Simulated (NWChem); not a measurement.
```
                   SMILES          formula  geometry optimised at
-  ----------------------  ---------------  ---------------------
A           [WH4]([F])[F]            WH4F2          PBE0/def2-SVP
B                   B(O)O            H3BO2          PBE0/def2-SVP
C  [F][Hf]([F])([F])[NH2]          HfNH2F3          PBE0/def2-SVP
D            [SH][Pb][Cl]  PbHSCl, singlet    PBE-D3(BJ)/def2-SVP
```

Rank by dipole moment, lowest first, as NWChem gives it at MN15/def2-SVP; def2 core potentials past Kr. Flexible species stand in one conformer each, which need not be the lowest.

A (0.25 D), B (1.66 D), C (2.53 D), D (4.87 D)
